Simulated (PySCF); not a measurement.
# Inner-shell spinors of the heavy atoms in `[O+]#[C-]->[Rh+]1234(<-[C-]#[O+])<-[cH]5[cH]->1[cH]->2[cH-]->3[cH]->45`, C7H5O2Rh

Cartesian coordinates in Å; atom numbers follow the order of the lines, from 1:
```xyz
15

Rh    0.0146   -0.0197   -0.8278
C     1.1818    0.0934    1.0654
C     0.4262   -1.1252    1.1488
C    -0.9360   -0.7715    1.1049
C    -1.0275    0.6707    1.0604
C     0.2792    1.2038    1.0970
H     2.2691    0.1622    1.0814
H     0.8367   -2.1319    1.1947
H    -1.7819   -1.4570    1.1227
H    -1.9537    1.2435    1.0459
H     0.5519    2.2571    1.0946
C     1.3301   -0.0461   -2.1230
O     2.1533   -0.0572   -2.9207
C    -1.2826   -0.0430   -2.1456
O    -2.0939   -0.0552   -2.9548
```

Level of theory for the core levels: PBE0/pcSseg-1 (x2c-TZVPall-2c with s functions decontracted on Rh), isolated molecule, Gaussian nuclear model, structure from PBE0-D3(BJ)/def2-SVP (PySCF 2.14 with density-fitted X2C routines).

Spinor energies are not binding energies: they lack relaxation and carry the functional's self-interaction error, while the splittings of deep shells compare well with spectra.

Problem. List the spinor energies −ε of Rh1 between 25 eV and 9 keV with their spin–orbit splittings (2c X2C, spin–orbit coupling included (SNSO)).

Solution. 
```
shell  −ε (eV)  splitting (eV)
   2s   3369.0                
2p1/2   3116.6          144.35
2p3/2   2972.3                
   3s    612.0                
3p1/2    513.0           25.16
3p3/2    487.9                
3d3/2    312.9            4.87
3d5/2    308.0                
   4s    88.40                
4p1/2    57.86            4.10
4p3/2    53.76
```

The PySCF run behind this (15 atoms in its input) took 4.7 min (wall time) on one thread of Intel Xeon 6975P-C, with a peak memory of 1.9 GiB. The host was shared with other jobs, which can slow a run.
